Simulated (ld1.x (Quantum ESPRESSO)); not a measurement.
# What the settings do to the PAW potential of protactinium

Base potential:

* Element: Pa
* Generator: ld1.x (Quantum ESPRESSO) 7.5
* Type: PAW
* Functional: PBE
* Relativity: scalar-relativistic
* Frozen core: [Xe] 4f14 5d10 6s2
* Valence charge: 11
* Reference configuration: 5f2 6p6 6d1 7s0 7p0 (charge +2)
* Partial waves: 7s (bound, empty): rcut 2.05, rcutus 2.85 bohr; 7s channel at -0.5 Ry: rcut 2.05, rcutus 2.85 bohr; 6p (bound): rcut 2.55, rcutus 3.20 bohr; 7p (bound, empty): rcut 2.55, rcutus 3.20 bohr; 6d (bound): rcut 3.40, rcutus 4.40 bohr; 6d channel at 4.2 Ry: rcut 3.40, rcutus 4.40 bohr; 5f (bound): rcut 1.00, rcutus 1.25 bohr; 5f channel at 1.95 Ry: rcut 1.00, rcutus 1.25 bohr
* Local potential: all-electron potential smoothed inside 2.80 bohr (lloc = -1)
* Core correction: Bessel-smoothed model core inside 1.10 bohr
* Augmentation charge: BG, radius 0.85 bohr

Cutoffs, loose and tight: the cutoffs (Ry, on a coarse ladder) from which the occupation-weighted sum of valence levels, in a spherical-Bessel basis at the reference potential, stays within 10 and 1 mRy of its value at 400 Ry. They do not see the model core or the augmentation charge, which bear on the density cutoff. Test errors are all-electron minus pseudo excitation energies from the reference, over the configurations 5f2 6p6 6d1 7s2 7p0; 5f2 6p6 6d1 7s1 7p0; 5f2 6p6 6d0 7s0 7p0; 5f2 6p6 6d1 7s0 7p2; 5f2 6p6 6d1.5 7s1.5 7p0; 5f1 6p6 6d0 7s0 7p0; 5f2 6p6 6d1 7s0 7p1. A dash means not determined; rows that change the core or the reference have their own tests.

A true bound ghost makes a file unfit for plane-wave use even where its test errors are small: the radial tests pick states by their node count and pass the ghost by. Where a test does run into it, the solver fails or the error is huge.

Cutoffs are not given where the Bessel-basis levels miss the radial ones by over 6 mRy, ghosts where they miss by over 20 mRy; a channel whose overlap is not positive is not tested.

A file whose overlap is not positive is unfit for use, and its test errors describe a broken file.

| change | outcome | bound ghosts | largest test error (meV) |
| --- | --- | --- | --- |
| base | generated, overlap not positive | d (s, p not tested, overlap not positive) | test run stopped at test 1 of 7 (negative rho) |
| waves 7s (bound): rcut 1.80, rcutus 1.90 bohr; 7s channel at -0.5 Ry: rcut 1.80, rcutus 1.90 bohr | generated, overlap not positive | s, d (p not tested, overlap not positive) | test run stopped at test 1 of 7 (negative rho) |
| waves 7s (bound): rcut 1.92, rcutus 2.04 bohr; 7s channel at -0.5 Ry: rcut 1.92, rcutus 2.04 bohr | generated, overlap not positive | s, d (p not tested, overlap not positive) | test run stopped at test 1 of 7 (negative rho) |
| waves 7s (bound): rcut 2.05, rcutus 2.42 bohr; 7s channel at -0.5 Ry: rcut 2.05, rcutus 2.42 bohr | generated, overlap not positive | s, d (p not tested, overlap not positive) | test run stopped at test 1 of 7 (negative rho) |
| waves 7s (bound): rcut 2.05, rcutus 2.68 bohr; 7s channel at -0.5 Ry: rcut 2.05, rcutus 2.68 bohr | generated, overlap not positive | s, d (p not tested, overlap not positive) | test run stopped at test 1 of 7 (negative rho) |
| waves 7s (bound): rcut 2.05, rcutus 2.88 bohr; 7s channel at -0.5 Ry: rcut 2.05, rcutus 2.88 bohr | generated, overlap not positive | d (s, p not tested, overlap not positive) | test run stopped at test 1 of 7 (negative rho) |
| waves 7s (bound): rcut 2.05, rcutus 3.26 bohr; 7s channel at -0.5 Ry: rcut 2.05, rcutus 3.26 bohr | generated, overlap not positive | d (s, p not tested, overlap not positive) | test run stopped at test 1 of 7 (negative rho) |
| waves 7s (bound): rcut 2.05, rcutus 3.44 bohr; 7s channel at -0.5 Ry: rcut 2.05, rcutus 3.44 bohr | generated, overlap not positive | s, d (p not tested, overlap not positive) | test run stopped at test 1 of 7 (negative rho) |
| waves 7s (bound): rcut 2.05, rcutus 3.72 bohr; 7s channel at -0.5 Ry: rcut 2.05, rcutus 3.72 bohr | generated, overlap not positive | s, d (p not tested, overlap not positive) | test run stopped at test 2 of 7 (negative rho), 1 before it not solved |
| waves 7s (bound): rcut 2.05, rcutus 4.04 bohr; 7s channel at -0.5 Ry: rcut 2.05, rcutus 4.04 bohr | generated, overlap not positive | s, d (p not tested, overlap not positive) | test run stopped at test 4 of 7 (negative rho), 3 before it not solved |
| waves 7s (bound): rcut 2.05, rcutus 4.28 bohr; 7s channel at -0.5 Ry: rcut 2.05, rcutus 4.28 bohr | generated, overlap not positive | s, d (p not tested, overlap not positive) | test run stopped at test 2 of 7 (negative rho), 1 before it not solved |

Reading the sweep of the s radius (base included, trends over the rows without a ghost): Bound ghosts are found at 1.9, 2.04, 2.42, 2.68, 2.85, 2.88, 3.26, 3.44, 3.72, 4.04, 4.28 bohr. Every judged row has one, so this setting neither creates nor removes them.

Timing: 11 timed runs behind this needed 1.8 to 3.4 s of wall time each (median 1.8 s), on one thread (processor not recorded).
